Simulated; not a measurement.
Trial structure: CH6Cl2Si2 (intended: SMILES [SiH3][SiH2]C(Cl)Cl), all coordinates scaled by 0.85.

```xyz
11

Si    -1.4569    -0.2179     0.1958
Si     0.2058    -0.1614    -0.7240
C      1.3697     0.3229     0.2440
Cl     1.0635     1.7104     0.7608
Cl     1.5009    -0.6336     1.4075
H     -1.3707    -1.0122     1.1568
H     -2.3528    -0.6010    -0.5868
H     -1.7321     0.9241     0.6225
H      0.1152     0.6294    -1.6875
H      0.4759    -1.3032    -1.1543
H      2.1817     0.3424    -0.2348
```
Charge 0, spin multiplicity 1.

Calculation: PBE0/def2-TZVP, restricted.

After 11 energy evaluations the energy has fallen by 243.5 kcal/mol and the intended bonds are there. Against the start: No longer counted as bonds: Si2–Cl4 (2.54 → 3.02 Å), Si2–Cl5 (2.54 → 3.02 Å). The end point (Cs): minimum.

Final geometry:
```xyz
11

Si    -1.7997    -0.2613     0.2703
Si     0.2458    -0.1935    -0.8676
C      1.6603     0.3848     0.2718
Cl     1.3359     2.0326     0.8525
Cl     1.8560    -0.7544     1.6214
H     -1.7397    -1.2174     1.4047
H     -2.8341    -0.7209    -0.6957
H     -2.1699     1.0875     0.7687
H      0.1979     0.7579    -2.0107
H      0.6266    -1.5388    -1.3771
H      2.6211     0.4234    -0.2383
```

Bonds are judged by distance (1.2 times the sum of covalent radii, 1.32 for bridging hydrogen, 1.5 where pieces are held stiffly; atoms across a flat four-ring of two O, N, S or halogen bridges, and doubly bridged s-block atoms, are not joined).
